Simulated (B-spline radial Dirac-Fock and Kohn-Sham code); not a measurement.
Level of theory: Dirac-Fock (average of configuration) total-energy differences with a finite nucleus, the Breit interaction including its frequency dependence, and self-energy and vacuum-polarisation corrections; a radial B-spline solver. Free neutral atoms.

Task: Order these X-ray lines by photon energy, lowest first.
A. Ac Kβ2''
B. Au Kβ2''
C. Fm Kα2
D. At Kα1
E. Po Kβ2''
F. Cf Kβ2'

Result: B (80070.8 eV), D (81512.1 eV), E (92235.9 eV), A (105630.5 eV), C (115278.2 eV), F (133638.5 eV).

Values without a named source are computed, but for edge energies of neutral atoms, which are taken from tables.
